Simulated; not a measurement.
Atom: palladium atom, Pd, charge 0, multiplicity 1.

Quantity: electron affinity (to the doublet state of charge -1; a negative value means that the extra electron is unbound and the number depends on the basis; each state is the SCF solution reached for its spin), in eV. Valence correlation only, unless marked. UHF or UKS for open shells. No spin-orbit coupling. The frozen core is the preceding noble-gas configuration, with the filled d and f shells of earlier blocks. In def2 rows, elements after Kr have scalar-relativistic effective core potentials. Anions need diffuse functions: def2-D sets add few. In the two CCSD rows the anion's UHF solution is a saddle point, not a minimum. In the SCS-MP2 row it is a different solution, a local minimum of higher SCF energy, so these three rows do not all describe the same state of the anion. The DFT solutions are minima.

```
level                 program  electron affinity (eV)
--------------------  -------  ----------------------
BHLYP/def2-TZVPD      unnamed                     ___
CAM-B3LYP/def2-TZVPD  unnamed                    0.28
SCS-MP2/def2-QZVPPD   unnamed                    0.10
CCSD/def2-SVPD        unnamed                    0.14
CCSD/def2-TZVPPD      unnamed                    0.03
```

Task: Complete the blanks.

Result: 
- BHLYP/def2-TZVPD, electron affinity (eV): 0.17

The program is a quantum-chemistry and plane-wave code.
